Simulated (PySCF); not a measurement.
## Effect of structural changes

Method used: PySCF, GIAO B97-2/pcSseg-1 magnetisability, rotational g tensor and spin-rotation constants, non-relativistic, gas phase. Geometry: GFN2-xTB.

Each molecule in one low-energy conformer.

The calculation is non-relativistic, which matters for the atoms heavier than Zn.

How does the isotropic susceptibility change along this series?
- [BH3-][P@@+](C)(P)CC=C (phosphine turned into its BH3 adduct)
- C=CC[P@@](C)(=N)P (phosphine turned into its imine (P=NH))
- C=CC[P@](C)(=O)P (phosphine turned into its oxide)
- C=CC[P@@](C)(P)=S (phosphine turned into its sulfide)
- C=CC[P@@+](C)([AlH3-])P (phosphine turned into its AlH3 adduct)
- C=CC[P@](=C)(C)P (phosphine turned into its methylene ylide)
- C=CC[P@@](C)(P)=[Se] (phosphine turned into its selenide)


```tsv
molecule	χ, cgs (10⁻⁶ cm³/mol)	magnetisability anisotropy (10⁻³⁰ J/T²)
[BH3-][P@@+](C)(P)CC=C	-99.2	130
C=CC[P@@](C)(=N)P	-87.2	146
C=CC[P@](C)(=O)P	-83.2	112
C=CC[P@@](C)(P)=S	-99.4	90
C=CC[P@@+](C)([AlH3-])P	-100.2	136
C=CC[P@](=C)(C)P	-92.7	84
C=CC[P@@](C)(P)=[Se]	-108.4	106
```
The isotropic susceptibility is lowest for C=CC[P@@](C)(P)=[Se] and highest for C=CC[P@](C)(=O)P.

Run times: 7 timed runs behind this (inputs of 17 to 20 atoms) needed 30 to 55 s of wall time each (median 43 s), on one thread of Arm Neoverse V1 or Arm Neoverse V2. The hosts were shared with other jobs.
